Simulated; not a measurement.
`[F][GeH2][F]` + `C=CCCC` → `C=C[CH2][GeH]([F])[F]` + ethane  (formal exchange of groups at a Ge–H bond)

Isolated molecules relaxed with PBE0-D4/def2-TZVP; ΔE leaves out vibrations. CCSD(T)/CBS is the MP2 limit (def2-TZVPP, def2-QZVPP) plus CCSD(T) − MP2 in def2-TZVPP, frozen cores. This one scheme is used for every species. Functionals use def2-TZVPP. HSE06 is defined as in plane-wave codes. For Ge outer-core shells are correlated without core-valence functions, which leaves a few kJ/mol of doubt a bond. Scalar relativity is left out up to krypton. One conformer a species, not always the lowest.

```tsv
level	ΔE (kJ/mol)	difference from CCSD(T)/CBS
r2SCANh-D4	-46.9	-0.5
r2SCAN0-D4	-45.9	0.5
HSE06-D4	-45.6	0.8
CAM-B3LYP-D4	-43.2	3.2
B2PLYP	-45.5	0.9
PBE	-46.7	-0.3
BLYP	-47.8	-1.4
MP2/def2-SVP	-34.7	11.7
MP2/CBS(def2)	-48.2	-1.8
CCSD/CBS(def2)	-45.7	0.7
CCSD(T)/CBS	-46.4	0
```

Largest T1 diagnostic among the species: 0.012.

In def2-TZVPP, CCSD(T) changes the Hartree–Fock value by −6.0 kJ/mol (the triples alone add −0.7 kJ/mol) and MP2 changes it by −7.8 kJ/mol. Leaving LDA and LC-ωPBE aside and taking each functional with its dispersion term where it has one, the values, not all of them listed here, spread over 6.7 kJ/mol, from BLYP-D4 to B97M-V. LDA lies +6.4 kJ/mol from PBE without D4.

CCSD(T)/CBS has its own doubt, a few kJ/mol and more with outer-core shells, so smaller differences from it don't rank the levels.

Wall times of runs on species here (5 to 15 atoms): BLYP-D4/def2-TZVPP single point (4 runs), 0.6 to 11 s each on 2 to 3 threads, plus one NVIDIA H100 GPU for one of the runs; CCSD(T)/def2-QZVPP single point, 4.8 min on 2 threads. The processor wasn't recorded. Some GPUs were shared with other jobs. The program was a development build.
